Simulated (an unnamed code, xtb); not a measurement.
**Two structures of FGeH5NSn+**

Structure X is a singlet given by its coordinates and structure Y is `[F][Sn][NH2+][GeH3]`, a singlet. Both are isolated ions in the gas phase, relaxed with PBE-D3(BJ)/def2-SVP; the shapes shown needn't be the lowest conformers.

X (Å):

```xyz
9

F     0.8949   -0.3314   -0.0682
Ge   -0.2447   -1.4746   -1.1047
N    -1.8835   -0.5003   -0.1156
Sn    1.0531   -1.6435    1.7794
H    -2.0599    0.4403   -0.5064
H    -2.7748   -1.0219   -0.1618
H    -1.6292   -0.3953    0.8917
H    -0.0937   -2.5365    0.2790
H    -0.5589   -0.9221    2.2484
```

Close contacts (Å): F1–Ge2 1.92, F1–Sn4 2.27, Ge2–N3 2.15, Ge2–Sn4 3.17, Ge2–H8 1.75, N3–H5 1.03, N3–H6 1.03, N3–H7 1.04, Sn4–H8 2.09, Sn4–H9 1.83.

Y (Å):

```
atom    x (Å)    y (Å)    z (Å)
   F  -1.6596  -1.7409  -0.1112
  Ge   1.8108  -0.4138  -2.1673
   N   0.8830  -0.5010  -0.4267
  Sn  -1.3452   0.1827  -0.3095
   H   0.7757  -1.4943  -0.1482
   H   1.4787  -0.0621   0.2965
   H   0.7293  -0.9105  -3.1471
   H   2.1367   1.0835  -2.3085
   H   3.0289  -1.3434  -2.0373
```

Q: Which of the two would you expect CCSD(T)/def2-SVP + ΔMP2/def2-TZVPP electronic energies to favour?

A: Structure Y; the calculation gives E(Y) − E(X) = −0.416 eV.

The same difference at several levels:

| level | geometry | E(Y) − E(X) (eV) | departure from the last row (eV) | job, with rough time for the two |
| --- | --- | --- | --- | --- |
| PBE-D3(BJ)/def2-SVP | PBE-D3(BJ)/def2-SVP | +0.067 | +0.483 | optimisation, 86 s |
| HF/def2-SVP | PBE-D3(BJ)/def2-SVP | −0.517 | −0.101 | part of the CCSD(T) run |
| MP2/def2-SVP | PBE-D3(BJ)/def2-SVP | −0.545 | −0.128 | part of the CCSD(T) run |
| CCSD(T)/def2-SVP | PBE-D3(BJ)/def2-SVP | −0.366 | +0.050 | single point |
| CCSD(T)/def2-SVP + ΔMP2/def2-TZVPP | PBE-D3(BJ)/def2-SVP | −0.416 |  | single point, 41 s |

PBE-D3(BJ)/def2-SVP puts the two in the other order. The largest departure from CCSD(T)/def2-SVP + ΔMP2/def2-TZVPP is that of PBE-D3(BJ)/def2-SVP, 0.483 eV. Levels run at GFN2-xTB geometries aren't shown. The last row adds to CCSD(T) the change of the MP2 difference between the two basis sets, here −0.050 eV.

With harmonic frequencies from PBE-D3(BJ)/def2-SVP (ideal gas, rigid rotor, one conformer each, 298.15 K, 1 atm): on the last row, ΔE + ΔZPE = −0.458 eV. A mode under 50 cm⁻¹ makes harmonic enthalpies and free energies unreliable, so none is given.

The correlated steps freeze 15 core orbitals; the filled d shell of Ge and Sn is correlated, in a basis made for valence electrons. Atoms past krypton carry core potentials in the def2 sets and no spin–orbit term is included. Codes used: unnamed code; the last row on 2 threads of Intel(R) Xeon(R) Platinum 8375C CPU @ 2.90GHz (Ice Lake) on a shared host.

Time and hardware: 12 timed runs behind this (inputs of 9 atoms), on 2 threads of Intel Xeon Platinum 8375C (Ice Lake). The machines were shared, so the times are rough. The unnamed code was a development build.
